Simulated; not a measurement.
Reactions of BClH5NOSi (`NBO[SiH2]Cl`).

Computed with an electronic-structure code on PBE0-D4/def2-TZVP structures; ΔE is electronic, products minus reactants. CCSD(T)/CBS adds triple-zeta CCSD(T) − MP2 to the extrapolated MP2 energy (def2 sets, frozen cores). For Se outer-core shells are correlated without core-valence functions, which leaves a few kJ/mol of doubt a bond. Scalar relativity is left out up to krypton. Each species was taken in one conformer, which may not be the lowest.

Order these by ΔE at CCSD(T)/CBS, lowest first. (Best estimate.)
A. `NBO[SiH2]Cl` + `CNB(F)[SiH3]` → `CNB(F)[SiH2]Cl` + `NBO[SiH3]`
B. `NBO[SiH2]Cl` + `C[CH2][AlH][CH3]` → `[CH3][AlH][BH]N` + `CCO[SiH2]Cl`
C. `NBO[SiH2]Cl` + `[SiH3]C[SiH2]Cl` → `NB[SiH2]Cl` + `[SiH3]CO[SiH2]Cl`
D. `NBO[SiH2]Cl` + `NCC1BC1` → `NBC1BC1` + `NCO[SiH2]Cl`
E. `NBO[SiH2]Cl` + `NC(=O)[SiH2]F` → `NC(=O)[SiH2]Cl` + `NBO[SiH2]F`
F. `NBO[SiH2]Cl` + `C[Se]C=N` → `C[Se][SiH2]Cl` + `N=COBN`

E (-3.0 kcal/mol), A (+1.3 kcal/mol), F (+8.3 kcal/mol), D (+25.8 kcal/mol), B (+52.1 kcal/mol), C (+61.3 kcal/mol).

Largest T1 diagnostic: 0.015, for `NC(=O)[SiH2]F`.

Wall-clock times of runs on species here: PBE0-D4/def2-TZVP vibrational analysis (12 runs), 93 s to 5.1 min each. They ran on 2 to 4 threads of various AMD EPYC, Arm Neoverse and Intel Xeon processors (where recorded). Some shared hosts; development build.
